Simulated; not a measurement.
C$_{3}$H$_{7}$B$_{2}$F, SMILES `BBC(F)C=C` at its PBE0-D4/def2-TZVP geometry, where that method's forces vanish. The species carries charge 0 and has multiplicity 1.

```xyz
13

B     1.7736    0.1267   -1.3021
B     0.4159    0.7373   -0.6023
C    -0.9813    0.0269   -0.6167
F    -1.1695   -0.9068   -1.6298
C    -0.7197   -0.6829    0.6789
C    -0.6938   -0.1073    1.8784
H     2.4794   -0.6952   -0.7900
H     2.1245    0.5262   -2.3781
H     0.4478    1.7722    0.0049
H    -1.8673    0.6630   -0.5820
H    -0.4329   -1.7241    0.5591
H    -0.4264   -0.6731    2.7623
H    -0.9503    0.9372    2.0175
```

Task: What forces (eV/Å) does PBE-D4/def2-TZVPP give on these atoms in the Gaussian-basis code of the program? (Best estimate.)

Result: the program gave:
```
B1  -0.219  0.114  0.130
B2   0.266 -0.126 -0.081
C3   0.045  0.227  0.208
F4  -0.119 -0.428 -0.530
C5   0.019 -0.058 -0.311
C6   0.000  0.148  0.394
H7   0.090 -0.099  0.041
H8   0.055  0.038 -0.124
H9  -0.007  0.126  0.069
H10 -0.205  0.164  0.015
H11  0.072 -0.218 -0.049
H12  0.048 -0.107  0.198
H13 -0.044  0.218  0.040
```

Wall-clock times of runs on this molecule (13 atoms): PBE-D4/def2-TZVPP single point, 1.4 s; PBE0-D4/def2-TZVPP single point, 1.4 s; PBE0-D4/def2-TZVP relaxation, 23 s. They ran on 4 threads of AMD EPYC 9R45. The hosts were shared with other jobs. The program was a development build.
